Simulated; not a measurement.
Dispersion coefficients C6 (hartree bohr^6) between ground-configuration atoms and ions, from the Casimir-Polder integral (3/pi) of alpha_A(iw) alpha_B(iw). Method: scalar-relativistic Kohn-Sham, exchange-only LDA, spin-unpolarised, spherical densities, finite nucleus; Fermi nuclear charge, rms radius of each element as measured or else 0.836 A^(1/3) + 0.57 fm; computed with a radial shooting solver on a logarithmic mesh with Libxc functionals. Response by self-consistent Sternheimer equations with the Hartree and adiabatic exchange-only LDA kernel, the relativistic mass of each level held fixed and spin-orbit coupling left out. For heavy and open-shell atoms this level of theory can miss by tens of per cent.

C6      Ac+     Co     Si     Sb   Fe2+    Es+     Zn   Hs3+
Ac+    1434
Co    794.9  442.1
Si    802.3  446.7  452.4
Sb    954.0  532.5  538.3  648.4
Fe2+  111.4  62.59  62.34  80.06  13.17
Es+   789.3  438.8  441.4  533.6  67.93  444.2
Zn    636.3  354.8  358.5  430.3  52.23  354.3  285.9
Hs3+  324.3  182.3  182.3  232.1  36.77  195.3  151.6  103.3

Static polarisabilities (bohr^3): Ac+ ([Rn] 7s2) 100.4, Co ([Ar] 3d7 4s2) 52.26, Si ([Ne] 3s2 3p2) 52.87, Sb ([Kr] 4d10 5s2 5p3) 57.30, Fe2+ ([Ar] 3d6) 4.459, Es+ ([Rn] 5f11 7s1) 50.20, Zn ([Ar] 3d10 4s2) 39.14, Hs3+ ([Rn] 5f14 6d4 7s1) 13.38. The combination rule 2 Ca Cb / ((alpha_b/alpha_a) Ca + (alpha_a/alpha_b) Cb) gives 62.33 for Es+-Fe2+, against 67.93 from the integral.

Timing: 8 timed runs behind this took 0.55 to 7.8 s of wall time each (median 1.2 s), on one thread (processor not recorded).
